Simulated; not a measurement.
Basis sets compared for cis-HfMe2(amdMe)2 (C₁₀H₂₄HfN₄). Total charge 0; singlet. Geometry PBE-D4/def2-SVP. The program on 2 threads of AMD EPYC 7R13 on a shared host and a share (18 GiB) of an NVIDIA H100 80GB HBM3; times are rough, and most runs start from earlier orbitals.

```xyz
39

Hf   -0.3040    0.6370   -0.1649
C    -2.5030    1.1942   -0.1272
H    -3.1014    0.6091    0.6091
H    -3.0089    1.0742   -1.1133
H    -2.6201    2.2664    0.1588
C     0.4119    2.3600   -1.4142
H     0.0042    3.3214   -1.0248
H     0.1015    2.2828   -2.4814
H     1.5231    2.4485   -1.4096
N    -1.0874   -1.3286   -0.9462
C    -2.3390   -2.0382   -1.0273
C    -0.1282   -1.4573   -1.8822
C    -0.2654   -2.3909   -3.0603
N     0.9014   -0.6368   -1.6672
C     2.0053   -0.4828   -2.5794
H    -2.9203   -1.8125   -1.9539
H    -2.9790   -1.7545   -0.1701
H    -2.2046   -3.1446   -0.9877
H    -1.0850   -2.0444   -3.7241
H    -0.5410   -3.4087   -2.7186
H     0.6618   -2.4529   -3.6572
H     2.7742    0.1678   -2.1172
H     1.7199   -0.0042   -3.5472
H     2.5036   -1.4503   -2.8224
N    -0.1497    1.4661    1.9179
C    -0.7505    2.4451    2.7878
C     0.7476    0.5596    2.3445
C     1.2548    0.5168    3.7632
N     1.1032   -0.2832    1.3722
C     2.0389   -1.3665    1.5194
H    -1.2936    1.9893    3.6500
H    -1.4901    3.0387    2.2165
H    -0.0077    3.1627    3.2112
H     0.4223    0.2713    4.4556
H     1.6383    1.5121    4.0671
H     2.0550   -0.2326    3.8979
H     2.1879   -1.8386    0.5285
H     1.6833   -2.1620    2.2166
H     3.0409   -1.0337    1.8799
```

In the def2 sets Hf takes a core potential; there is no spin–orbit coupling. Single mean-field runs in def2-TZVP are fitted with def2-universal-jkfit.

Binding counts from free atoms (Hf triplet, C triplet, H doublet, N quartet) in the same basis, without a counterpoise term.

| level | functions | energy (Eh) | HOMO (eV) | LUMO (eV) | binding per atom (eV) | wall time |
| --- | --- | --- | --- | --- | --- | --- |
| PBE-D4/def2-SVP | 348 | -661.4377 | -4.38 | -1.07 | 4.34 | 3.3 s |
| PBE0-D4/def2-SVP | 348 | -661.4788 | -5.57 | -0.16 | 4.26 | 3.5 s |

(1) Estimate the rows for PBE-D4/def2-TZVP, PBE0-D4/def2-TZVP (with forces).

Results:

(1) 
```tsv
level	functions	energy (Eh)	HOMO (eV)	LUMO (eV)	binding per atom (eV)	wall time
PBE-D4/def2-TZVP	618	-662.1154	-4.53	-1.22	4.30	3.9 s
PBE0-D4/def2-TZVP (with forces)	618	-662.1456	-5.68	-0.28	4.22	8 s
```
